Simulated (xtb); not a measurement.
C₅H₁₅Si₂Te, charge +1, singlet, from a rough starting geometry (a state made from the parent by changing its charge); xtb with GFN2-xTB.

The xtb input:
```
$ xtb mol.xyz --gfn 2 --chrg 1 --opt vtight --json

# file mol.xyz
23

C      2.79178984     1.85736713    -0.10043717
Si     2.09413178     0.13751083     0.41045844
C      3.12689298    -1.27329738    -0.30548185
Te     0.33243758    -0.16727265     2.02329925
Si    -1.71565281    -0.14787454     0.34514460
C     -1.05440656     0.69295290    -1.21994289
C     -2.11021820    -1.97259328     0.03504384
C     -3.02965063     0.76764442     1.23481046
H      1.98206537     2.61492564    -0.13743508
H      3.21898415     1.76723883    -1.10056904
H      3.54845208     2.16507489     0.55786001
H      3.03186845    -1.23116171    -1.37559206
H      4.25449953    -1.10932379    -0.09760132
H      2.86831572    -2.12557325     0.03915382
H     -0.22001654     0.19342543    -1.69581600
H     -0.69702436     1.69907183    -1.02171324
H     -1.82190681     0.81173275    -1.94358179
H     -2.12057415    -2.56105045     0.93210554
H     -2.96388138    -2.13605256    -0.42844436
H     -1.28846943    -2.47569169    -0.58494719
H     -3.97398209     0.71050525     0.67762389
H     -3.30879995     0.25230970     2.21559093
H     -2.76708400     1.80596695     1.46991553
```

Problem. Predict the main parts of the log of this xtb run.

Solution. 
```
   ID    Z sym.   atoms
    1    6 C      1, 3, 6-8
    2   14 Si     2, 5
    3   52 Te     4
    4    1 H      9-23

           -------------------------------------------------
          |                Calculation Setup                |
           -------------------------------------------------

           -------------------------------------------------
          |                 G F N 2 - x T B                 |
           -------------------------------------------------

          ...................................................
          :                      SETUP                      :
          :.................................................:
          :  # basis functions                  65          :
          :  # atomic orbitals                  62          :
          :  # shells                           34          :
          :  # electrons                        48          :
          :  max. iterations                   250          :
          :  Hamiltonian                  GFN2-xTB          :
          :  restarted?                      false          :
          :  GBSA solvation                  false          :
          :  PC potential                    false          :
          :  electronic temp.          300.0000000     K    :
          :  accuracy                    1.0000000          :
          :  -> integral cutoff          0.2500000E+02      :
          :  -> integral neglect         0.1000000E-07      :
          :  -> SCF convergence          0.1000000E-05 Eh   :
          :  -> wf. convergence          0.1000000E-03 e    :
          :  Broyden damping             0.4000000          :
          :  net charge                          1          :
          :  unpaired electrons                  0          :
          ...................................................

 iter      E             dE          RMSdq      gap      omega  full diag
   1    -24.3869391 -0.243869E+02  0.551E+00    3.65       0.0  T
   2    -21.3739541  0.301299E+01  0.976E+00    0.77       1.0  T
   3    -24.4535708 -0.307962E+01  0.553E+00    3.60       1.0  T
   4    -24.4957192 -0.421484E-01  0.483E+00    3.61       1.0  T
   5    -24.7170780 -0.221359E+00  0.342E+00    3.06       1.0  T
   6    -24.7169886  0.894044E-04  0.341E+00    3.06       1.0  T
   7    -24.7938624 -0.768738E-01  0.205E+00    2.70       1.0  T
   8    -24.8374309 -0.435685E-01  0.167E+00    2.23       1.0  T
[...]
 * total energy  :   -24.5056014 Eh     change       -0.6694991E-06 Eh
 * total energy  :   -24.5056020 Eh     change       -0.6321196E-06 Eh
 * total energy  :   -24.5056023 Eh     change       -0.3131194E-06 Eh
 * total energy  :   -24.5056023 Eh     change        0.6785743E-07 Eh
 * total energy  :   -24.5056025 Eh     change       -0.2567940E-06 Eh
 * total energy  :   -24.5056027 Eh     change       -0.1563586E-06 Eh
 * total energy  :   -24.5056030 Eh     change       -0.3618775E-06 Eh
 * total energy  :   -24.5056034 Eh     change       -0.3747316E-06 Eh
 * total energy  :   -24.5056036 Eh     change       -0.2234252E-06 Eh
 * total energy  :   -24.5056036 Eh     change        0.7690015E-07 Eh
 * total energy  :   -24.5056039 Eh     change       -0.3088484E-06 Eh
 * total energy  :   -24.5056039 Eh     change       -0.6576145E-07 Eh
   *** GEOMETRY OPTIMIZATION CONVERGED AFTER 185 ITERATIONS ***
         :: total energy             -24.505603930579 Eh    ::
[...]
                             2 Si   0.951
     2  14 Si   3.590 --     4 Te   1.450     3 C    0.974     1 C    0.951
     3   6 C    3.979 --     2 Si   0.974    14 H    0.967    13 H    0.960
                            12 H    0.959
     4  52 Te   2.353 --     2 Si   1.450     5 Si   0.619
     5  14 Si   3.586 --     7 C    0.942     8 C    0.915     6 C    0.915
                             4 Te   0.619
     6   6 C    3.986 --    17 H    0.979    15 H    0.975    16 H    0.974
                             5 Si   0.915
     7   6 C    3.979 --    19 H    0.975    18 H    0.972    20 H    0.972
                             5 Si   0.942
     8   6 C    3.986 --    21 H    0.979    22 H    0.975    23 H    0.974
                             5 Si   0.915
     9   1 H    0.994 --     1 C    0.967
    10   1 H    0.992 --     1 C    0.961
    11   1 H    0.992 --     1 C    0.959
    12   1 H    0.991 --     3 C    0.959
    13   1 H    0.992 --     3 C    0.960
    14   1 H    0.993 --     3 C    0.967
    15   1 H    0.996 --     6 C    0.975
    16   1 H    0.997 --     6 C    0.974
    17   1 H    0.996 --     6 C    0.979
    18   1 H    0.995 --     7 C    0.972
    19   1 H    0.994 --     7 C    0.975
    20   1 H    0.995 --     7 C    0.972
    21   1 H    0.996 --     8 C    0.979
    22   1 H    0.995 --     8 C    0.975
    23   1 H    0.997 --     8 C    0.974
 ---------------------------------------------------------------------------

Topologies differ in total number of bonds
Writing topology from bond orders to xtbtopo.mol

molecular dipole:
                 x           y           z       tot (Debye)
 q only:        1.219      -0.443       0.045
   full:        1.347      -0.211       0.119       3.479
molecular quadrupole (traceless):
                xx          xy          yy          xz          yz          zz
 q only:       18.775      -1.006      -8.734       3.737       0.340     -10.041
  q+dip:       21.705       0.783     -10.392       4.759       0.523     -11.313
   full:       22.111      -0.531     -11.063       4.449       0.055     -11.049

optimized geometry written to: xtbopt.xyz

           -------------------------------------------------
          | TOTAL ENERGY              -24.505603930579 Eh   |
          | GRADIENT NORM               0.000102916650 Eh/α |
          | HOMO-LUMO GAP               2.566129551913 eV   |
           -------------------------------------------------
```
